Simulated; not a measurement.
Problem. The mean radii <r> (bohr) of the occupied orbitals of an atom or ion are listed with their occupations. Method: Dirac Kohn-Sham, LDA (Slater exchange, Perdew-Wang correlation), spin-unpolarised, spherical densities, point nucleus; computed with a radial shooting solver on a logarithmic mesh with Libxc functionals.

orbital     occ.      <r>
1s1/2          2  0.01480
2s1/2          2  0.06148
2p1/2          2  0.05012
2p3/2          4  0.05968
3s1/2          2   0.1599
3p1/2          2   0.1507
3p3/2          4   0.1680
3d3/2          4   0.1453
3d5/2          6   0.1505
4s1/2          2   0.3501
4p1/2          2   0.3496
4p3/2          4   0.3853
4d3/2          4   0.3852
4d5/2          6   0.3962
4f5/2          6   0.3944
4f7/2          8   0.4001
5s1/2          2   0.7497
5p1/2          2   0.7881
5p3/2          4   0.8711
5d3/2          4    1.013
5d5/2          6    1.045
6s1/2          2    1.708
6p1/2    1.33333    1.922
6p3/2    2.66667    2.133

Name the element and its charge. Open shells, if any, are shared by 2j + 1.

Solution. Z = 87, francium, charge +3: Fr3+ in [Hg] 6p4. The 1s radius gives Z: for a bare nucleus <r> = (2 gamma + 1)/(2Z) with gamma = sqrt(1 - (Z/c)^2), 0.01463 bohr for Z = 87, and screening makes it slightly larger (0.01480 here). The occupations add up to 84, and the charge is Z minus that.

Run time: the calculation behind this took 0.18 s (wall time) on one thread of Arm Neoverse V2. The host was shared with other jobs, which can slow a run.
